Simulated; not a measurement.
All-electron atom: Am LXXXII in [Ne] 3s2 3p2. All-electron calculation, Dirac Kohn-Sham, relativistic LDA (MacDonald-Vosko exchange, VWN5 correlation), spin-unpolarised, spherical densities, finite nucleus; open shells fill j = l - 1/2 first; Fermi nuclear charge, rms radius 5.9048 fm. Program: a radial shooting solver on a logarithmic mesh with Libxc functionals.

Radial electron density D(r) = 4 pi r^2 rho(r):

```
   r/bohr * D(r) (the largest magnitude, 157, reaches the edge; | marks zero)
0.0006575 |    *
 0.000816 |      *
 0.001005 |        *
 0.001247 |           *
 0.001547 |               *
 0.001921 |                   *
 0.002365 |                        *
 0.002935 |                              *
 0.003642 |                                    *
 0.004521 |                                          *
 0.005566 |                                               *
 0.006908 |                                                  *
 0.008573 |                                                   *
  0.01064 |                                                 *
   0.0131 |                                             *
  0.01626 |                                          *
  0.02018 |                                          *
  0.02504 |                                             *
  0.03083 |                                                   *
  0.03827 |                                                      *
   0.0475 |                                                  *
  0.05895 |                                      *
  0.07316 |                         *
  0.09007 |                  *
   0.1118 |               *
   0.1387 |            *
   0.1722 |      *
    0.212 | *
   0.2631 *
   0.3266 *
   0.4053 *
```

D(r) has 2 maxima, at r = 0.00817, 0.0383 bohr, and minima at 0.0188 bohr, inside which lie 2.21 electrons.

Cost: the run behind this took 0.05 s of wall time on one thread (processor not recorded).
